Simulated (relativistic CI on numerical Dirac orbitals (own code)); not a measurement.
# Slater and spin-orbit integrals, Bk55+

Method of calculation: Dirac-Coulomb-Breit CI, separate exchange-only KLI orbitals for each configuration, a model potential for QED, unscaled Slater integrals (own radial code, finite nucleus).

Slater integrals F^k, G^k are unscaled and averaged over j, outside the closed core [Ar] 3d10; ζ comes from projecting the Hamiltonian with its Breit term on Σ l·s of the shell.

- 4s2 4p6 4d6: F^2(4d,4d) = 344930, F^4(4d,4d) = 234970, ζ(4d) = 241210 cm⁻¹; <r>(4d) = 0.2885, <r^2>(4d) = 0.09536 (bohr units).
- 4s2 4p6 4d5 4f: F^2(4d,4d) = 344750, F^4(4d,4d) = 234840, ζ(4d) = 240980, F^2(4d,4f) = 349060, F^4(4d,4f) = 226050, G^1(4d,4f) = 337960, G^3(4d,4f) = 239060, G^5(4d,4f) = 177510, ζ(4f) = 51456 cm⁻¹; <r>(4d) = 0.2887, <r^2>(4d) = 0.09548, <r>(4f) = 0.2646, <r^2>(4f) = 0.07902 (bohr units).
- 4s2 4p5 4d7: ζ(4p) = 2.0671e+06, F^2(4d,4d) = 344870, F^4(4d,4d) = 234920, F^2(4p,4d) = 344580, G^1(4p,4d) = 423480, G^3(4p,4d) = 271570, ζ(4d) = 240620 cm⁻¹; <r>(4p) = 0.2875, <r^2>(4p) = 0.09402, <r>(4d) = 0.2886, <r^2>(4d) = 0.09538 (bohr units).

(1) Give the Racah parameters of the d shell in 4s2 4p6 4d6.

Averages of the first 10 configurations, taken without configuration mixing, which lowers the lowest level and can move excited configurations by several eV; other configurations of the list can lie among them:

```csv
Configuration,Parity,States,Average energy above the lowest level (eV)
4s2 4p6 4d6,even,210,125.8
4s2 4p6 4d5 4f,odd,3528,475.9
4s2 4p5 4d7,odd,720,572.2
4s2 4p4 4d8,even,675,1023.2
4s 4p6 4d7,even,240,1014.0
4s 4p6 4d6 4f,odd,5880,1360.9
4p6 4d8,even,45,1909.0
4s 4p5 4d8,odd,540,1458.2
4s2 4p6 4d5 5s,even,504,1115.9
4s2 4p6 4d5 5d,even,2520,1510.1
```

Results:

(1) B = F²/49 − 5F⁴/441 = 4375 cm⁻¹ and C = 35F⁴/441 = 18648 cm⁻¹.

The run behind this needed 2.1 s of wall time on one thread (processor not recorded).
